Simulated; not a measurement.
Values are calculated unless marked as measured or tabulated.
Minus the highest occupied eigenvalue as an estimate of the ionisation energy, Au40+ to Au59+. The LB94 potential has the -1/r tail that LDA and GGA lack but no energy functional. Code: a radial shooting solver on a logarithmic mesh with Libxc functionals. Model: non-relativistic Kohn-Sham, LB94 model potential, spin-polarised, spherical densities, point nucleus; open shells are filled with parallel spins first (spin-orbit coupling, left out, can overturn this in heavy ions); relativity is left out, which matters for an element this heavy.

| species | configuration | HOMO | -e(HOMO) (eV) | <r> (bohr) | IE, NIST (eV) | kind |
|---|---|---|---|---|---|---|
| Au40+ | [Kr] 4d3 | 4d up | 1887.8 | 0.386 | 1904 | theory |
| Au41+ | [Kr] 4d2 | 4d up | 1947.2 | 0.383 | 1967 | theory |
| Au42+ | [Kr] 4d1 | 4d up | 2007.1 | 0.381 | 2026 | theory |
| Au43+ | [Kr] | 4p | 2233.2 | 0.392 | 2261 | theory |
| Au44+ | [Ar] 3d10 4s2 4p5 | 4p down | 2292.2 | 0.389 | 2320 | theory |
| Au45+ | [Ar] 3d10 4s2 4p4 | 4p down | 2351.7 | 0.387 | 2383 | theory |
| Au46+ | [Ar] 3d10 4s2 4p3 | 4p up | 2417.3 | 0.386 | 2443 | theory |
| Au47+ | [Ar] 3d10 4s2 4p2 | 4p up | 2477.6 | 0.383 | 2640 | theory |
| Au48+ | [Ar] 3d10 4s2 4p1 | 4p up | 2538.4 | 0.381 | 2708 | theory |
| Au49+ | [Ar] 3d10 4s2 | 4s | 2691.3 | 0.384 | 2870 | theory |
| Au50+ | [Ar] 3d10 4s1 | 4s up | 2753.9 | 0.382 | 2941 | semi-emp. |
| Au51+ | [Ar] 3d10 | 3d | 4879.5 | 0.164 | 4888 | exp. |
| Au52+ | [Ar] 3d9 | 3d down | 5016.5 | 0.163 | 5013 | theory |
| Au53+ | [Ar] 3d8 | 3d down | 5154.7 | 0.162 | 5156 | theory |
| Au54+ | [Ar] 3d7 | 3d down | 5293.9 | 0.161 | 5307 | theory |
| Au55+ | [Ar] 3d6 | 3d down | 5433.9 | 0.160 | 5452 | theory |
| Au56+ | [Ar] 3d5 | 3d up | 5605.4 | 0.159 | 5594 | theory |
| Au57+ | [Ar] 3d4 | 3d up | 5750.1 | 0.158 | 5846 | theory |
| Au58+ | [Ar] 3d3 | 3d up | 5896.0 | 0.156 | 5994 | theory |
| Au59+ | [Ar] 3d2 | 3d up | 6042.8 | 0.155 | 6156 | theory |

Reference values: NIST Atomic Spectra Database (exp. = measured, semi-emp. = semi-empirical, theory = theoretical value adopted there). Relativity is left out here, which matters for elements this heavy. Open shells are spherical and high-spin; term and fine-structure splittings are not resolved. For the highly charged ions the gap to NIST does not measure LB94 alone. Relativity, which these runs lack, binds the s electron of Au50+ more strongly by about 100 eV (Dirac minus Schroedinger energy of a one-electron ion with the same level; inner penetration adds to it), while NIST minus -e(HOMO) is 187.15 eV. Steps in the NIST column where removal passes from j = l + 1/2 to j = l - 1/2 have no counterpart in these runs.

Timing: 20 timed runs behind this needed 0.13 to 0.19 s of wall time each (median 0.15 s), on one thread (processor not recorded).
